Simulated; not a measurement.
Results of a calculation; reference values are marked as such.
All-electron atom: neutral roentgenium in [Rn] 5f14 6d10 7s1 (a chosen configuration; the ground configuration is not known).

Level of theory: scalar-relativistic Kohn-Sham, r2SCAN, spin-polarised, spherical densities, finite nucleus; open shells are filled with parallel spins first (spin-orbit coupling, left out, can overturn this in heavy ions); meta-GGA in the generalised Kohn-Sham scheme; Fermi nuclear charge, rms radius 6.05 fm (estimated from 0.836 A^(1/3) + 0.57 fm) (a radial shooting solver on a logarithmic mesh with Libxc functionals).

Energy parts (hartree):
| part | energy |
|---|---|
| total | -45787.0757 |
| kinetic | 60120.1212 |
| electron-nucleus | -121612.0876 |
| Hartree | 16375.3274 |
| exchange-correlation | -670.4367 |

Orbitals (lengths in bohr, moments of r in powers of bohr; r(90%) holds 90 % of the orbital's charge):
orbital  occ.  eigenvalue (hartree)  r(90%)      <r^4>
1s up       1             -6896.642  0.0190  6.598e-08
1s down     1             -6896.642  0.0190  6.598e-08
2s up       1             -1399.063  0.0663  8.077e-06
2s down     1             -1399.063  0.0663  8.077e-06
2p up       3             -1058.001  0.0692  9.651e-06
2p down     3             -1058.001  0.0692  9.651e-06
3s up       1             -374.4817   0.161  0.0002871
3s down     1             -374.4814   0.161  0.0002871
3p up       3             -283.1748   0.178  0.0004213
3p down     3             -283.1745   0.178  0.0004213
3d up       5             -226.4805   0.169  0.0003402
3d down     5             -226.4802   0.169  0.0003402
4s up       1             -106.5047   0.333   0.005364
4s down     1             -106.5041   0.333   0.005364
4p up       3             -76.89919   0.376   0.008624
4p down     3             -76.89843   0.376   0.008624
4d up       5             -55.22878   0.397    0.01053
4d down     5             -55.22801   0.397    0.01053
4f up       7             -34.98285   0.390   0.009680
4f down     7             -34.98219   0.390   0.009680
5s up       1             -27.18207   0.650    0.07946
5s down     1             -27.18160   0.650    0.07945
5p up       3             -17.43946   0.755     0.1434
5p down     3             -17.43879   0.755     0.1434
5d up       5              -9.57795   0.868     0.2482
5d down     5              -9.57662   0.868     0.2482
6s down     1              -4.68445    1.35      1.458
6s up       1              -4.68445    1.35      1.460
5f up       7              -2.35153    1.10     0.6592
5f down     7              -2.35012    1.10     0.6580
6p up       3              -2.10912    1.73      3.923
6p down     3              -2.10854    1.72      3.840
7s up       1              -0.33275    3.74      84.97
7s down     0              -0.28741    3.81      92.15
6d up       5              -0.24888    2.88      32.05
6d down     5              -0.22969    2.84      30.76

The highest occupied level is 6d down at -6.250 eV. The configuration is held as typed, so some empty levels lie below it. The density falls to 0.001 e/bohr^3 at r = 4.32 bohr. Summed over all electrons, <r^2> = 77.52 bohr^2, which gives a Langevin (diamagnetic) susceptibility term of -61.4 x 10^-6 cm^3/mol. The electron density at the nucleus is 3.695e+07 e/bohr^3 (large components only).

The calculation behind this took 0.43 s on one thread (processor not recorded).
